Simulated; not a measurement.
B+, 4 electrons, occupied as [He] 2s2. Method: scalar-relativistic Kohn-Sham, exchange-only LDA, spin-unpolarised, spherical densities, finite nucleus; Fermi nuclear charge, rms radius 2.406 fm; computed with a radial shooting solver on a logarithmic mesh with Libxc functionals.

Unscreened Slater integrals over Kohn-Sham orbitals (cm^-1). Empty in this configuration: 2p.

integral    value
F0(2s,2s)  110150
F0(2s,1s)  155250
G0(2s,1s)   11540
F0(2s,2p)  108550
G1(2s,2p)   67391
F0(1s,1s)  624080
F0(1s,2p)  152070
G1(1s,2p)   14960
F0(2p,2p)  107580
F2(2p,2p)   49634

The calculation behind this took 0.24 s of wall time on one thread (processor not recorded).
